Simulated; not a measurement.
Cd(vinyl)2 (C4H6Cd), 11 atoms. Hardware: 4 threads of Arm Neoverse V1 on a shared host.

In the def2 sets Cd takes a core potential; there is no spin–orbit coupling. Correlated methods freeze 4 core orbitals; core or outer-core shells of Cd are correlated, in sets that lack core-valence functions.

Q: How many basis functions does each of these runs have, and roughly what does it cost? PBE0-D4/def2-SVP, charge 1 doublet, relaxation, 38 steps; PBE0-D4/def2-TZVP, charge 1 doublet at the geometry of the charge 0 singlet, energy, from earlier orbitals; LDA (SPW92)/def2-TZVP, charge 0 singlet, energy, from earlier orbitals; B2PLYP/def2-TZVP, charge 0 singlet, energy, from earlier orbitals; PBE0-D4/def2-TZVP, charge 0 triplet at the geometry of the charge 0 singlet, energy; PBE-D4/def2-SVP, charge 0 singlet, energy, from earlier orbitals; r2SCANh-D4/def2-TZVP, charge 0 singlet, energy and forces, from earlier orbitals; PBE0-D4/def2-SVP, charge 0 singlet, energy, from earlier orbitals; CCSD(T)/def2-TZVP, charge 0 singlet, energy, from earlier orbitals; PBE-D4/def2-TZVP, charge 0 triplet at the geometry of the charge 0 singlet, energy, from earlier orbitals; PBE0-D4/def2-TZVP, charge 0 singlet, energy, from earlier orbitals; PBE-D4/def2-TZVP, charge 1 doublet at the geometry of the charge 0 singlet, energy, from earlier orbitals.

A: Other jobs shared the machine, so times can vary by a factor of up to 3. A dash marks memory too small to be measured apart from the calling script's.

| run | functions | fitting or Cholesky vectors | wall time | peak host memory (GiB) |
| --- | --- | --- | --- | --- |
| PBE-D4/def2-SVP, charge 0 singlet, energy, from earlier orbitals | 117 | 1288 | 0.95 s | – |
| LDA (SPW92)/def2-TZVP, charge 0 singlet, energy, from earlier orbitals | 200 | 1353 | 1 s | – |
| PBE0-D4/def2-SVP, charge 0 singlet, energy, from earlier orbitals | 117 | 1325 | 1.2 s | – |
| PBE0-D4/def2-TZVP, charge 0 singlet, energy, from earlier orbitals | 200 | 1404 | 2.2 s | – |
| PBE-D4/def2-TZVP, charge 1 doublet at the geometry of the charge 0 singlet, energy, from earlier orbitals | 200 | 1353 | 3.7 s | – |
| B2PLYP/def2-TZVP, charge 0 singlet, energy, from earlier orbitals | 200 | 1462 | 4.1 s | – |
| r2SCANh-D4/def2-TZVP, charge 0 singlet, energy and forces, from earlier orbitals | 200 | 1353 | 5.5 s | – |
| PBE-D4/def2-TZVP, charge 0 triplet at the geometry of the charge 0 singlet, energy, from earlier orbitals | 200 | 1353 | 7.5 s | – |
| PBE0-D4/def2-TZVP, charge 0 triplet at the geometry of the charge 0 singlet, energy | 200 | 1404 | 8 s | 0.61 |
| PBE0-D4/def2-TZVP, charge 1 doublet at the geometry of the charge 0 singlet, energy, from earlier orbitals | 200 | 1404 | 8 s | 0.62 |
| PBE0-D4/def2-SVP, charge 1 doublet, relaxation, 38 steps | 117 | 1334 | 80 s | – |
| CCSD(T)/def2-TZVP, charge 0 singlet, energy, from earlier orbitals | 200 | 1462 | 2.4 min | 3.3 |
